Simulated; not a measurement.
## Nudged elastic band run: BF2H3O

The input (input.yaml):

```yaml
crystal:
  periodic: [false, false, false]
  atoms:
    - { symbol: B, position_ang: [-0.036261, -0.684107, 0.007673] }
    - { symbol: O, position_ang: [0.045268, -0.402149, 1.326077] }
    - { symbol: H, position_ang: [-0.821407, -0.212909, 1.705274] }
    - { symbol: F, position_ang: [1.062074, -0.965901, -0.665909] }
    - { symbol: F, position_ang: [-1.198387, -0.685913, -0.637721] }
    - { symbol: H, position_ang: [-0.01179, 2.975944, 1.276381] }
    - { symbol: H, position_ang: [0.172202, 2.255834, 1.313827] }
basis:
  gaussian: { orbitals: "6-31G*" }
hamiltonian:
  xc: pbe0
  dispersion: d4
neb:
  order_check: false
  images: 5
  f_tol: 0.05
  max_iterations: 60
  initial_path: linear
  final_atoms:
    - { symbol: B, position_ang: [0.12992849, 0.50170237, -0.08728609] }
    - { symbol: O, position_ang: [-0.26256914, 0.48404782, 1.67939481] }
    - { symbol: H, position_ang: [0.13456161, -0.35060851, 1.97877976] }
    - { symbol: F, position_ang: [0.87681075, -0.63196978, -0.13957757] }
    - { symbol: F, position_ang: [-1.13142418, 0.38108934, -0.57741074] }
    - { symbol: H, position_ang: [0.68819974, 1.55370354, -0.21473642] }
    - { symbol: H, position_ang: [-1.22380826, 0.34283422, 1.68643824] }
```

Launched with:

```bash
$ dft run input.yaml --threads 1 --pin off --max-ram 2048MiB --backend cpu --events-out ev --progress --plain --runs-dir out
```

Output, in part (warnings, iteration lines, the closing report on the highest movable image, with atoms numbered from 0):

```
NEB end point (image 0): max|allowed force component| = 2.440e-2 eV/Å (the criterion of neb.relax_end_points is 1.000e-2)
NEB end point (image 6): max|allowed force component| = 2.143e-2 eV/Å (the criterion of neb.relax_end_points is 1.000e-2)
NEB iter   1: max|band force component| = 1.173e2 eV/Å  barrier→ = 22.9905 eV  barrier← = 22.1650 eV  Δτ_max = 0.2000 Å  (164 SCF iters)
NEB iter   2: max|band force component| = 2.979e1 eV/Å  barrier→ = 7.4254 eV  barrier← = 6.5998 eV  Δτ_max = 0.2000 Å  (154 SCF iters)
NEB iter   3: max|band force component| = 1.769e1 eV/Å  barrier→ = 4.4760 eV  barrier← = 3.6505 eV  Δτ_max = 0.2000 Å  (141 SCF iters)
NEB iter   4: max|band force component| = 8.028e0 eV/Å  barrier→ = 2.4524 eV  barrier← = 1.6269 eV  Δτ_max = 0.2000 Å  (126 SCF iters)
NEB iter   5: max|band force component| = 2.750e0 eV/Å  barrier→ = 1.7016 eV  barrier← = 0.8760 eV  Δτ_max = 0.1663 Å  (137 SCF iters)
NEB iter   6: max|band force component| = 3.109e0 eV/Å  barrier→ = 1.7702 eV  barrier← = 0.9446 eV  Δτ_max = 0.0808 Å  (128 SCF iters)
NEB iter   7: max|band force component| = 1.593e0 eV/Å  barrier→ = 1.6074 eV  barrier← = 0.7818 eV  Δτ_max = 0.0840 Å  (124 SCF iters)
NEB iter   8: max|band force component| = 6.657e-1 eV/Å  barrier→ = 1.6446 eV  barrier← = 0.8191 eV  Δτ_max = 0.0502 Å  (126 SCF iters)
NEB iter   9: max|band force component| = 1.908e0 eV/Å  barrier→ = 1.6260 eV  barrier← = 0.8004 eV  CI = image 3  Δτ_max = 0.1710 Å  (129 SCF iters)
NEB iter  10: max|band force component| = 1.707e0 eV/Å  barrier→ = 1.9681 eV  barrier← = 1.1425 eV  CI = image 3  Δτ_max = 0.2000 Å  (128 SCF iters)
NEB iter  11: max|band force component| = 2.264e0 eV/Å  barrier→ = 2.1801 eV  barrier← = 1.3546 eV  CI = image 3  Δτ_max = 0.0996 Å  (125 SCF iters)
NEB iter  12: max|band force component| = 6.903e-1 eV/Å  barrier→ = 2.0734 eV  barrier← = 1.2478 eV  CI = image 3  Δτ_max = 0.0502 Å  (120 SCF iters)
NEB iter  13: max|band force component| = 4.459e-1 eV/Å  barrier→ = 2.0409 eV  barrier← = 1.2153 eV  CI = image 3  Δτ_max = 0.0358 Å  (114 SCF iters)
NEB iter  14: max|band force component| = 2.445e-1 eV/Å  barrier→ = 2.0412 eV  barrier← = 1.2156 eV  CI = image 3  Δτ_max = 0.0184 Å  (114 SCF iters)
NEB iter  15: max|band force component| = 1.878e-1 eV/Å  barrier→ = 2.0378 eV  barrier← = 1.2123 eV  CI = image 3  Δτ_max = 0.0312 Å  (110 SCF iters)
NEB iter  16: max|band force component| = 7.587e-2 eV/Å  barrier→ = 2.0352 eV  barrier← = 1.2097 eV  CI = image 3  Δτ_max = 0.0193 Å  (113 SCF iters)
NEB iter  17: max|band force component| = 3.663e-2 eV/Å  barrier→ = 2.0349 eV  barrier← = 1.2093 eV  CI = image 3  Δτ_max = 0.0000 Å  (224 SCF iters)
Total energy: -8199.26416853 eV, -301.3174005326 hartree
Atom 0 at     0.003833     0.326331     0.108628 Å, force    -0.023840     0.011766     0.036500 eV/Å
Atom 1 at     0.149120    -0.183247     1.561481 Å, force     0.002779     0.007434    -0.004373 eV/Å
Atom 2 at    -0.667509    -0.652182     1.799200 Å, force     0.000554    -0.006059     0.009557 eV/Å
Atom 3 at     1.142705     0.249323    -0.581490 Å, force     0.011073    -0.008849    -0.016595 eV/Å
Atom 4 at    -1.139320    -0.110759    -0.453464 Å, force     0.005980    -0.000369    -0.022328 eV/Å
Atom 5 at    -0.177638     1.628069     0.519035 Å, force    -0.001724    -0.000548     0.000648 eV/Å
Atom 6 at    -0.099493     1.023265     1.372213 Å, force     0.005178    -0.003375    -0.003408 eV/Å
Dipole moment:    -0.321912     0.040205     0.482930 e Å
```

The run converged. Neighbouring images differ by up to 1.9 eV, so the band resolves the path poorly. Another band between the same ends (5 images) ends at a top of the same energy, where a vibrational analysis finds 1 clearly imaginary mode. The orbitals stay closed-shell, which can raise the energy where a bond breaks towards radicals; this wasn't checked here.

Final band (atoms are numbered from 1 in the order of the input):

| image | path coordinate (Å) | energy (eV) | H6–H7 (Å) | B1–H6 (Å) | O2–H7 (Å) |
| --- | --- | --- | --- | --- | --- |
| 0 | 0.00 | 0.00 | 0.74 | 3.87 | 2.66 |
| 1 | 0.98 | 0.01 | 0.74 | 3.20 | 2.75 |
| 2 | 1.97 | 0.18 | 0.74 | 2.29 | 2.19 |
| 3 | 2.95 | 2.03 | 1.05 | 1.38 | 1.25 |
| 4 | 3.94 | 0.89 | 2.23 | 1.21 | 0.97 |
| 5 | 4.94 | 0.86 | 2.60 | 1.20 | 0.97 |
| 6 | 5.93 | 0.83 | 2.96 | 1.20 | 0.97 |

Run time: 2.2 min on 1 thread of Arm Neoverse V2 (shared host), peak memory 0.11 GiB.
